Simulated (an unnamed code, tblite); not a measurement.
Cost and result up the ladder for (Et2Ga-mu-NMe2)2 (C₁₂H₃₂Ga₂N₂) (48 atoms). Charge 0, multiplicity 1. Geometry: r2SCAN-D4/def2-SVP.

Cartesian coordinates in Å:
```
Ga -1.2441 0.6740 0.2665
C -3.0739 -0.0821 0.4452
C -4.0727 0.5169 -0.5519
C -0.9608 2.6393 0.1865
C -1.6865 3.4055 1.2987
N 0.0330 -0.2027 1.5910
C -0.5575 -1.3532 2.2806
C 0.6201 0.7138 2.5710
Ga 1.2977 -0.7354 0.0789
C 1.5872 -2.7037 0.0820
C 2.4089 -3.2351 -1.0985
C 2.7592 0.6120 -0.0016
C 3.7786 0.4162 -1.1296
N -0.1877 -0.2251 -1.2314
C 0.2236 0.6871 -2.3011
C -0.8851 -1.3788 -1.8050
H -3.0554 -1.1827 0.3503
H -3.4163 0.1150 1.4789
H -5.0975 0.1276 -0.4147
H -4.1305 1.6150 -0.4603
H -3.7877 0.3032 -1.5967
H -1.3249 2.9839 -0.7999
H 0.1183 2.8796 0.1972
H -2.7693 3.1930 1.2983
H -1.3111 3.1296 2.2989
H -1.5732 4.5005 1.2058
H 0.2032 -1.9139 2.8570
H -1.0101 -2.0484 1.5580
H -1.3501 -1.0378 2.9857
H 1.4351 0.2285 3.1422
H 1.0377 1.5989 2.0698
H -0.1358 1.0584 3.3025
H 2.0903 -2.9659 1.0319
H 0.6110 -3.2201 0.1213
H 3.4196 -2.7959 -1.1228
H 2.5359 -4.3321 -1.0650
H 1.9392 -2.9984 -2.0688
H 3.2798 0.5868 0.9744
H 2.3159 1.6234 -0.0639
H 3.3042 0.4436 -2.1253
H 4.5643 1.1929 -1.1283
H 4.2904 -0.5569 -1.0495
H 0.8864 0.1814 -3.0293
H 0.7670 1.5482 -1.8861
H -0.6496 1.0738 -2.8615
H -1.7906 -1.0688 -2.3610
H -1.2005 -2.0749 -1.0141
H -0.2358 -1.9366 -2.5064
```

The unnamed code on 2 threads of AMD EPYC 7R13 on a shared host and a share (18 GiB) of an NVIDIA H100 80GB HBM3; xTB runs through tblite on one thread. Times are rough, summed over both states, and most runs start from the orbitals of an earlier one. PBE0-D4/def2-TZVP serves as the yardstick here, not as an exact answer. The other state is a doublet.

The xTB rows come from tblite. LC-ωPBE has ω = 0.4 bohr⁻¹. Single mean-field runs in def2-TZVP are fitted with def2-universal-jkfit. HOMO above LUMO, or a gap near zero within one spin, warns that the state may not be the lowest or that an electron is smeared out.

Raw xTB energies of ions are shifted by several eV.

```csv
level,functions,vertical IE (eV),difference from PBE0-D4/def2-TZVP (eV),remarks
PBE-D4/def2-TZVP (with forces),722,7.34,-0.50,gap within one spin near zero (+1 doublet)
LC-ωPBE/def2-TZVP (with forces),722,8.54,0.70,–
GFN1-xTB,138,11.99,4.15,–
PBE0-D4/def2-TZVP,722,7.84,0.00,–
GFN2-xTB,106,11.58,3.74,–
```

Question: Estimate how long each takes.

Answer: PBE-D4/def2-TZVP (with forces) 22 s; PBE0-D4/def2-TZVP 32 s; LC-ωPBE/def2-TZVP (with forces) 37 s. On shared hardware such times vary by a factor of up to 3.
